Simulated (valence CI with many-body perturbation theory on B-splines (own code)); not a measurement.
**Lr LXXXI: key properties**

Calculated by relativistic CI+MBPT: five valence electrons over a frozen Dirac-Fock core [Ar], a basis of 7 s, 7 p, 8 d, 6 f, 4 g, 1 h functions for each j, with the one-electron correlation potential Σ1 (screened to all orders), the two-electron term Σ2, the three-electron term Σ3, Breit, model QED; selected single and double excitations, second order for the rest (own B-spline code, finite nucleus).

The last digits are not significant, and no measured levels were compared; by estimate large intervals hold to a few tenths of a per cent, small ones and those within an open d or f shell to about a per cent. The list stops below the first excitations out of the core. Only levels of the ground parity were solved; by the run's estimate the other parity begins above the list, which can be wrong where configurations are misplaced.

Levels are named by their leading jj configuration (3d3/2^4 stands for four electrons in 3d with j = 3/2), which in mixed levels can hold well under half, so a name can repeat and another be missing.

Rates and lifetimes use the calculated energies. Strong lines usually hold to 10 to 20 %, long lifetimes can be off by a factor of two.

Question: What is the ground level?

Answer: (3d3/2^4 3d5/2) J=5/2, composition 29 % 3d⁵ ²D + 21 % 3d⁵ ²F + 21 % 3d⁵ ⁴P, g = 1.198.

Question: What is the ionisation energy?

Answer: 10919 eV; NIST lists 10920 ± 150 eV (theoretical).

Question: How well does LS coupling describe the low levels?

Answer: Among the lowest 10 levels the leading LS term, summed over configurations, holds 40 % on average. For single configurations the figures are 40 % in LS and 100 % in jj coupling. Terms mix most in the J = 5/2 level at 2569.4 × 10³ cm⁻¹, where the leading one holds 27 %.

Time and hardware: the run behind this took 51 s (wall time) on one thread of Arm Neoverse N1. The host was shared with other jobs.
